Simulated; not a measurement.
Reactions of `C[BH][AlH][SiH2]C`.

Isolated molecules relaxed with PBE0-D4/def2-TZVP; ΔE leaves out vibrations. CBS: MP2 limit from def2 TZ/QZ plus the TZ coupled-cluster correction, frozen cores. This one scheme is used for every species. DFT in def2-TZVPP. One conformer a species, not always the lowest. Close contacts that the SMILES don't draw, and that count in the energies: Cl···Al 2.46 Å in `C[SiH2][AlH][CH2]Cl`.

| reaction | ωB97X-V (kJ/mol) | ωB97M-V (kJ/mol) | PBE0-D4 (kJ/mol) | HF/CBS(def2) (kJ/mol) |
| --- | --- | --- | --- | --- |
| `C[BH][AlH][SiH2]C` + `FBS` → `C[BH][AlH][F]` + `C[SiH2]BS` | -49 | -51 | -40 | -48 |
| `C[BH][AlH][SiH2]C` + `OCCCCl` → `C[SiH2][AlH][CH2]Cl` + `CBCCO` | -80 | -89 | -79 | -68 |
| `C[BH][AlH][SiH2]C` + `OCCCO` → `C[SiH2][AlH][CH2]O` + `CBCCO` | -49 | -55 | -46 | -44 |
| `C[BH][AlH][SiH2]C` + `[SiH3]S` → `C[SiH2]S[SiH3]` + `C[BH][AlH2]` | -65 | -70 | -58 | -72 |

**Question.** Give the CCSD(T)/CBS values in the same order. (Best estimate.)

**Answer.** The program gave: -55, -81, -48, -66 kJ/mol.

Largest T1 diagnostic: 0.014, for `C[SiH2]BS`.

Wall times of runs on species here (5 to 15 atoms): PBE0-D4/def2-TZVPP single point (12 runs), 0.65 to 5.5 s each; CCSD(T)/def2-TZVPP single point (12 runs), 4.3 s to 22 min each. They ran on 2 to 4 threads of various AMD EPYC and Arm Neoverse processors (where recorded). Some hosts were shared with other jobs. The program was a development build.
